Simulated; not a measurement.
Species: Fm II. Configuration: [Rn] 5f12 7s1.

Calculated with a radial shooting solver on a logarithmic mesh with Libxc functionals: scalar-relativistic Kohn-Sham, LDA (Slater exchange, Perdew-Wang correlation), spin-polarised, spherical densities, finite nucleus; open shells are filled with parallel spins first (spin-orbit coupling, left out, can overturn this in heavy ions); Fermi nuclear charge, rms radius 5.89 fm (estimated from 0.836 A^(1/3) + 0.57 fm).

Energy parts (hartree):
total: -34675.9025
kinetic: 42350.5585
electron-nucleus: -89231.7354
Hartree: 12739.1139
exchange-correlation: -533.8395

Orbitals (lengths in bohr, moments of r in powers of bohr; <r^-3> diverges for s and p1/2):
\begin{tabular}{lrrrr}
orbital & occ. & eigenvalue (hartree) & <r^-3> & <r> \\ \hline
1s up & 1 & -5235.445 & - & 0.01201 \\
1s down & 1 & -5235.444 & - & 0.01201 \\
2s up & 1 & -1011.938 & - & 0.05035 \\
2s down & 1 & -1011.937 & - & 0.05035 \\
2p up & 3 & -813.9338 & 68270 & 0.04812 \\
2p down & 3 & -813.9330 & 68270 & 0.04812 \\
3s up & 1 & -262.2799 & - & 0.1302 \\
3s down & 1 & -262.2697 & - & 0.1302 \\
3p up & 3 & -208.3479 & 17120 & 0.1364 \\
3p down & 3 & -208.3372 & 17120 & 0.1364 \\
3d up & 5 & -167.3450 & 1750 & 0.1247 \\
3d down & 5 & -167.3363 & 1750 & 0.1247 \\
4s up & 1 & -70.05449 & - & 0.2796 \\
4s down & 1 & -70.04689 & - & 0.2796 \\
4p up & 3 & -52.49466 & 4704 & 0.3049 \\
4p down & 3 & -52.48755 & 4704 & 0.3049 \\
4d up & 5 & -36.88651 & 445.3 & 0.3151 \\
4d down & 5 & -36.87868 & 445.3 & 0.3150 \\
4f up & 7 & -21.08953 & 102.8 & 0.3047 \\
4f down & 7 & -21.07881 & 102.8 & 0.3047 \\
5s up & 1 & -16.28881 & - & 0.5666 \\
5s down & 1 & -16.25792 & - & 0.5663 \\
5p up & 3 & -10.63746 & 1222 & 0.6432 \\
5p down & 3 & -10.59970 & 1224 & 0.6428 \\
5d up & 5 & -5.28991 & 96.93 & 0.7434 \\
5d down & 5 & -5.24736 & 97.13 & 0.7431 \\
6s up & 1 & -2.47927 & - & 1.251 \\
6s down & 1 & -2.44211 & - & 1.254 \\
6p up & 3 & -1.19143 & 177.6 & 1.605 \\
6p down & 3 & -1.16173 & 176.0 & 1.607 \\
5f up & 7 & -0.46121 & 11.39 & 1.115 \\
5f down & 5 & -0.42017 & 11.32 & 1.121 \\
7s up & 1 & -0.37453 & - & 3.433 \\
7s down & 0 & -0.34373 & - & 3.478 \\
\end{tabular}

The highest occupied level is 7s up at -10.191 eV. The spin density at the nucleus is 329.0 e/bohr^3 (1s 1.0, 2s -1.7, 3s -8.1, 4s 5.7, 5s -27.7, 6s 21.9, 7s 338.0). The density falls to 0.001 e/bohr^3 at r = 4.33 bohr. Spin moment in Bohr magnetons: 3.

Cost: the calculation behind this needed 6.8 s of wall time on one thread (processor not recorded).
